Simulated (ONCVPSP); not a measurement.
Am: ONCV pseudisation with Wu-Cohen, scalar-relativistic reference atom.

americium (Am), optimised norm-conserving Vanderbilt (ONCV), made with ONCVPSP 4.0.1 (Wu-Cohen, scalar-relativistic). Core [Rn], reference 5f7 7s1.5 (charge +0.5). Waves: 7s: rc 2.55 bohr, ncon 5, nbas 10, qcut 2.5 1/bohr, 2 projectors, debl 2.9 Ha; p scattering state at 0.37 Ha: rc 2.35 bohr, ncon 4, nbas 9, qcut 3.1 1/bohr, 1 projector; d scattering state at 0.07 Ha: rc 1.90 bohr, ncon 4, nbas 7, qcut 5.5 1/bohr, 1 projector; 5f: rc 1.15 bohr, ncon 3, nbas 6, qcut 10.2 1/bohr, 3 projectors, debl 3.8 Ha. Local part: polynomial inside 0.75 bohr (lpopt 5, dvloc0 1 Ha). Core correction: none.

All-electron outer shells of the reference configuration (Wu-Cohen, scalar-relativistic, ld1.x):

| shell | level (eV) | outermost node (bohr) | outermost maximum (bohr) |
| --- | --- | --- | --- |
| 7s | -6.38 | 1.65 | 3.31 |
| 5f | -5.55 | 0.41 | 0.96 |
| 6d | -3.85 | 1.01 | 2.39 |
| 7p | -2.84 | 2.13 | 4.63 |

(1) Does the generator finish with these settings?

Answers

(1) No. ONCVPSP 4.0.1 stopped with "optimize: ERROR ps0norm > uunorm, code will stop": the continuity conditions at rc already need more norm inside rc than the all-electron wave has, so norm conservation cannot be met. It happened in the s channel.

Time and hardware: the ONCVPSP run behind this lasted 0.78 s of wall time on one thread (processor not recorded).
